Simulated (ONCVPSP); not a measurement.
# Cm (Z = 96): ONCV pseudisation with PBE, fully relativistic reference atom.

| Property | Result |
| --- | --- |
| Element | Cm (Z = 96) |
| Generator | ONCVPSP 4.0.1 |
| Type | optimised norm-conserving Vanderbilt (ONCV) |
| Functional | PBE |
| Relativity | fully relativistic |
| Frozen core | [Xe] 4f14 5d10 |
| Valence charge | 18 |
| Reference configuration | 5f7 6s2 6p6 6d1 7s0.5 (charge +1.5) |
| Partial waves | 6s+7s: rc 2.60 bohr, ncon 4, nbas 7, qcut 3.9 1/bohr, 2 projectors; 6p: rc 1.60 bohr, ncon 4, nbas 8, qcut 6 1/bohr, 3 projectors, debl 0.5 Ha; 6d: rc 3.20 bohr, ncon 3, nbas 8, qcut 5.7 1/bohr, 2 projectors, debl 1.2 Ha; 5f: rc 1.50 bohr, ncon 3, nbas 8, qcut 12.5 1/bohr, 2 projectors, debl 0.3 Ha |
| Local potential | polynomial inside 1.20 bohr (lpopt 3, dvloc0 6 Ha) |
| Core correction | polynomial model core, fcfact 0.35 |

Open shells are filled in proportion to 2j + 1.

In the p channel the program set the typed energies aside and used -1.218, 0.250, 0.750 Ha (j = l + 1/2; the other j can differ). In the f channel the program set the typed energies aside and used -0.589, 0.250 Ha (j = l + 1/2; the other j can differ).

All-electron outer shells of the reference configuration (PBE, scalar-relativistic, ld1.x):

```tsv
shell	level (eV)	outermost node (bohr)	outermost maximum (bohr)
5d	-131.08	0.40	0.73
6s	-66.11	0.72	1.23
6p	-35.98	0.82	1.49
5f	-16.82	0.40	0.91
7s	-12.81	1.59	3.04
6d	-11.08	0.98	2.17
```

Question: Estimate the cutoffs (Ha) at which the residual kinetic energy of the hardest occupied pseudo-wave falls to 1 and 0.1 mHa per electron.

Answer: 55 Ha and 70 Ha.

Question: What does a ghost test show?

Answer: Ghosts flagged at negative energy: p3/2 at -193.7 eV; GHOST(+) flagged for s at 24.2 eV, p1/2 at 264.8 eV, p3/2 at 396.0 eV. A true bound ghost makes a file unfit for plane-wave use.

Question: Tests: 5f7 6s2 6p6 6d1 7s2; 5f7 6s2 6p6 6d1 7s1; 5f7 6s2 6p6 6d1 7s0; 5f7 6s2 6p6 6d1 7s1.5. Which has the largest error in its energy relative to the reference configuration, and how large is it?

Answer: 5f7 6s2 6p6 6d1 7s2, with -3.2 meV (all-electron minus pseudo) on -12.82 eV.

The ONCVPSP run behind this took 19 s of wall time on one thread (processor not recorded).
